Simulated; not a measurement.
## Reading a saddle point

A first-order saddle point of BSiHCl6, closed shell, PBE0-D4/def2-TZVP, with one imaginary mode of 132i cm⁻¹:

B1  (-1.384, -0.175, 0.096)
Cl2  (-0.370, -1.372, 1.162)
Cl3  (-2.108, -0.958, -1.323)
Cl4  (-2.345, 0.967, 1.051)
Si5  (1.132, 0.084, -0.057)
H6  (-0.403, 0.562, -0.390)
Cl7  (1.508, 1.390, 1.429)
Cl8  (2.484, -1.437, -0.084)
Cl9  (1.486, 0.939, -1.885)
(Å)

Program: an electronic-structure code. Basis: def2-TZVPP and def2-QZVPP. Cores are frozen in the correlated methods. Extrapolation: Hartree–Fock as exp(−7.88 √X), correlation as X^−2.97.

(1) Which contacts change along the imaginary mode, and what lies on either side? (Judge from chemistry; the calculation decides.)

(2) Which side is lower, and how far does the saddle lie above each? (To be estimated.)

T1 diagnostic: at most 0.011.

## Answers

(1) By the calculation: The step is SiHCl₃ ([Cl][SiH]([Cl])[Cl]) + BCl₃ ([Cl][B]([Cl])[Cl]) → SiCl₄ ([Cl][Si]([Cl])([Cl])[Cl]) + BHCl₂ ([Cl][BH][Cl]), with the molecules in contact on both sides. Shortening one way: B1–H6, Cl2–Si5; lengthening the same way: B1–Cl2, Si5–H6.
| pair | one side (Å) | saddle (Å) | other side (Å) |
| --- | --- | --- | --- |
| B1–H6 | 2.95 | 1.32 | 1.19 |
| Cl2–Si5 | 3.96 | 2.42 | 2.02 |
| B1–Cl2 | 1.74 | 1.90 | 3.46 |
| Si5–H6 | 1.47 | 1.64 | 3.51 |

(2) The calculation gives: The side with B1–H6, Cl2–Si5 short is lower by 0.185 eV; the saddle lies 1.461 eV above it and 1.275 eV above the other (CCSD(T) at an estimated basis limit (MP2 extrapolated from triple and quadruple zeta, plus CCSD(T) − MP2 in triple zeta); electronic energies).

Ligand swaps between two centres remove the fluorinated layer in thermal atomic layer etching, and scramble precursors in the gas phase.

Labels in which every atom is bracketed show which atoms are joined, not bond orders.

For scale, one of the runs: CCSD(T)/def2-TZVPP, 339 basis functions, launched by `dft run in.yaml --threads 4 --pin off --events-out ev --progress --plain --max-ram 63488MiB --backend cuda --devices 0, --max-vram 37GiB`. The run took 11 s on 4 CPU threads of an AMD EPYC 7R13 and a share of one NVIDIA H100 (shared host), with 0.88 GiB of host memory at its peak.
